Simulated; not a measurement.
Species: Fr2+. Configuration: [Xe] 4f14 5d10 6s1 6p5 5f1 (not the ground configuration). Method: Dirac Kohn-Sham, PBEsol, spin-unpolarised, spherical densities, finite nucleus; open shells are shared between the two j in proportion to 2j + 1; Fermi nuclear charge, rms radius 5.6951 fm; computed with a radial shooting solver on a logarithmic mesh with Libxc functionals.

Normalised radial functions P(r) = r R(r) (large component), r in bohr:

```
   r/bohr * 7s1/2, o 6d3/2, + 5f5/2 (the largest magnitude, 0.631, reaches the edge; | marks zero, & curves that meet)
0.0006798                             &*
0.0009286                             &*
 0.001279                             &*
 0.001761                             &*
 0.002406                             & *
 0.003313                             & *
 0.004563                             & *
 0.006234                             & *
 0.008585                             & *
  0.01173                             &*
  0.01615                             &
  0.02224                            *+o
  0.03039                          *  +o
  0.04185                          *  +  o
  0.05717                           * |+  o
  0.07873                             |*+  o
   0.1084                             |   &o
   0.1481                             | o*   +
    0.204                         o*  |        +
   0.2809                     o *     |         +
   0.3837                         o  *|      +
   0.5285                           + |    o  *
    0.722                 +           |     *     o
   0.9942        +             *      |        o
    1.369   +           *        o    |
    1.871   +     o              *    |
    2.576  o   +                      |              *
    3.547      o     +                |                         *
    4.846                o  +         |                   *
    6.674                        o+   |       *
    9.118                            &| *
    12.56                             &
```

7s1/2 (empty): eigenvalue -12.704 eV, 6 radial nodes at r = 0.0170, 0.0691, 0.177, 0.393, 0.856, 2.03 bohr, <r> = 4.00 bohr, 90 % of the charge inside 5.68 bohr. 6d3/2 (empty): eigenvalue -12.261 eV, 3 radial nodes at r = 0.165, 0.452, 1.24 bohr, <r> = 3.17 bohr, 90 % of the charge inside 4.70 bohr. 5f5/2: eigenvalue -8.337 eV, 1 radial node at r = 0.500 bohr, <r> = 2.51 bohr, 90 % of the charge inside 4.31 bohr.

Run time: the calculation behind this took 0.23 s of wall time on one thread (processor not recorded).
